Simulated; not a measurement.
Es III, configuration [Xe] 4f14 5d10 5f11 6s1 6p6 7s1 (not the ground configuration).

All-electron calculation, Dirac Kohn-Sham, PBE, spin-unpolarised, spherical densities, finite nucleus; open shells are shared between the two j in proportion to 2j + 1; Fermi nuclear charge, rms radius 5.85 fm (estimated from 0.836 A^(1/3) + 0.57 fm). Program: a radial shooting solver on a logarithmic mesh with Libxc functionals.

Energy parts (Ry):
part                        energy
total                  -67933.4901
kinetic                 86814.5104
electron-nucleus      -178588.7902
Hartree                 24939.4296
exchange-correlation    -1098.6399

Orbitals (lengths in bohr, moments of r in powers of bohr; r(max) is where P^2 peaks; r(90%) holds 90 % of the orbital's charge):
| orbital | occ. | eigenvalue (Ry) | r(90%) | <r^2> | <r^4> | r(max) |
|---|---|---|---|---|---|---|
| 1s1/2 | 2 | -10187.50 | 0.0228 | 0.0002116 | 1.315e-07 | 0.007067 |
| 2s1/2 | 2 | -1958.951 | 0.0801 | 0.003076 | 0.00001713 | 0.04325 |
| 2p1/2 | 2 | -1896.713 | 0.0689 | 0.002077 | 9.522e-06 | 0.03013 |
| 2p3/2 | 4 | -1488.863 | 0.0838 | 0.003233 | 0.00002060 | 0.04002 |
| 3s1/2 | 2 | -506.8527 | 0.195 | 0.01996 | 0.0006080 | 0.1226 |
| 3p1/2 | 2 | -477.7591 | 0.187 | 0.01776 | 0.0005067 | 0.1129 |
| 3p3/2 | 4 | -381.9922 | 0.214 | 0.02379 | 0.0008867 | 0.1323 |
| 3d3/2 | 4 | -336.0352 | 0.191 | 0.01768 | 0.0005501 | 0.1011 |
| 3d5/2 | 6 | -317.4892 | 0.198 | 0.01926 | 0.0006421 | 0.1062 |
| 4s1/2 | 2 | -135.4834 | 0.407 | 0.09117 | 0.01189 | 0.2720 |
| 4p1/2 | 2 | -121.9377 | 0.407 | 0.08997 | 0.01185 | 0.2671 |
| 4p3/2 | 4 | -96.06240 | 0.461 | 0.1158 | 0.01947 | 0.3039 |
| 4d3/2 | 4 | -74.61059 | 0.463 | 0.1130 | 0.01956 | 0.2906 |
| 4d5/2 | 6 | -69.99017 | 0.478 | 0.1209 | 0.02230 | 0.3008 |
| 4f5/2 | 6 | -41.72322 | 0.473 | 0.1100 | 0.02106 | 0.2516 |
| 4f7/2 | 8 | -40.44837 | 0.480 | 0.1137 | 0.02241 | 0.2560 |
| 5s1/2 | 2 | -32.07097 | 0.816 | 0.3748 | 0.1962 | 0.5545 |
| 5p1/2 | 2 | -26.50215 | 0.848 | 0.3999 | 0.2272 | 0.5661 |
| 5p3/2 | 4 | -19.87033 | 0.963 | 0.5155 | 0.3784 | 0.6397 |
| 5d3/2 | 4 | -11.70248 | 1.08 | 0.6264 | 0.5890 | 0.6785 |
| 5d5/2 | 6 | -10.71875 | 1.12 | 0.6741 | 0.6841 | 0.7017 |
| 5f5/2 | 4.71429 | -1.86093 | 1.74 | 1.455 | 4.406 | 0.8377 |
| 5f7/2 | 6.28571 | -1.72409 | 1.81 | 1.556 | 5.129 | 0.8552 |
| 6s1/2 | 1 | -5.68823 | 1.80 | 1.803 | 4.668 | 1.163 |
| 6p1/2 | 2 | -4.01784 | 2.03 | 2.226 | 7.348 | 1.258 |
| 6p3/2 | 4 | -2.95267 | 2.40 | 3.097 | 14.37 | 1.466 |
| 6d3/2 | 0 | -1.19754 | 3.65 | 6.710 | 75.09 | 1.961 |
| 6d5/2 | 0 | -1.12694 | 3.84 | 7.413 | 91.27 | 2.064 |
| 7s1/2 | 1 | -1.27546 | 4.49 | 11.05 | 175.7 | 2.830 |
| 7p1/2 | 0 | -0.93770 | 5.34 | 15.47 | 346.4 | 3.332 |
| 7p3/2 | 0 | -0.80191 | 6.04 | 20.07 | 573.2 | 3.863 |

The highest occupied level is 7s1/2 at -17.354 eV. The density falls to 0.001 e/bohr^3 at r = 4.16 bohr.

The calculation behind this took 0.17 s (wall time) on one thread (processor not recorded).
